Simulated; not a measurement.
C$_{5}$H$_{5}$, charge +1, singlet, at a GFN2-xTB geometry (a state made from the parent by changing its charge); MP2/6-31G** in the program.

Input for the program:
Input:
```yaml
crystal:
  periodic: [false, false, false]
  atoms:
    - {symbol: C, position_ang: [-0.53205616, -0.86345666, 0.14388559]}
    - {symbol: C, position_ang: [0.60418263, -1.18011352, -0.35438501]}
    - {symbol: C, position_ang: [1.05943595, 0.25463779, -0.27272510]}
    - {symbol: C, position_ang: [0.08461013, 1.12149630, 0.09047123]}
    - {symbol: C, position_ang: [-1.19724398, 0.37659824, 0.36352611]}
    - {symbol: H, position_ang: [1.17786828, -2.03625580, -0.63843588]}
    - {symbol: H, position_ang: [2.10066614, 0.46260954, -0.46133939]}
    - {symbol: H, position_ang: [0.18898738, 2.18084087, 0.24823848]}
    - {symbol: H, position_ang: [-2.00355871, 0.58350347, -0.34606612]}
    - {symbol: H, position_ang: [-1.57753439, 0.55432895, 1.37296595]}
basis:
  gaussian:
    orbitals: 6-31G__.json
total_charge: 1
magnetization: {spin_polarized: false}
correlation: {method: mp2, electrons: outside_noble_gas}
accuracy: high
```
The basis file holds 6-31G** in the JSON format of the Basis Set Exchange.

### Question
Write the output that the program gives for this input, abridged.

### Answer

```
Functional definition: HF
2359 factors; integrals over basis functions are off by at most 3.4e-9 eV
mean field evaluation 1: about -5216.6350 eV, gradient 3.5e1 eV
mean field evaluation 2: about -5216.7232 eV, gradient 3.5e1 eV
mean field evaluation 4: about -5220.1444 eV, gradient 4.1e0 eV
mean field evaluation 8: about -5220.2408 eV, gradient 3.3e-1 eV
mean field evaluation 16: about -5209.1369 eV, gradient 4.2e1 eV
mean field -5220.24242519 eV, -191.8403707183 hartree, gradient 5.0e-8 eV, S^2 0.000000; 1 other end points of the search recorded, 0 dependent functions left out; unrestricted orbitals would lower it
5 core orbitals not correlated
reference -5220.24242519 eV, -191.8403707183 hartree; 12, 12 occupied and 83, 83 virtual orbitals, 2359 factors
second order -17.39474568 eV of doubles, -0.00000000 eV of singles
Total energy: -5237.63717087 eV, -192.4796158315 hartree
```
